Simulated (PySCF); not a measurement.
PySCF input:

```python
from pyscf import gto, scf, dft

mol = gto.M(
    atom='''
    Ge   -0.03010674   -0.04440254   -0.05546388
    H     0.64973470   -0.63247593    1.29875633
    H    -0.88408644    1.06107216    0.77554240
    H     1.19776738    0.99228490   -0.29945444
    ''',
    basis='def2-tzvpd',
    charge=-1,
    spin=0,
    verbose=4,
)

mf = dft.RKS(mol, xc='mn15').density_fit(auxbasis='def2-universal-jkfit')
mf.grids.level = 4
mf.conv_tol = 1e-9
mf.max_cycle = 100
mf.max_memory = 1500
mf.kernel()
if not mf.converged:
    mf = mf.newton()
    mf.kernel(mf.make_rdm1())
mf.analyze()
```

Problem. Which total energy does the run end on?

Solution. -2079.10797 Eh (MN15/def2-TZVPD).
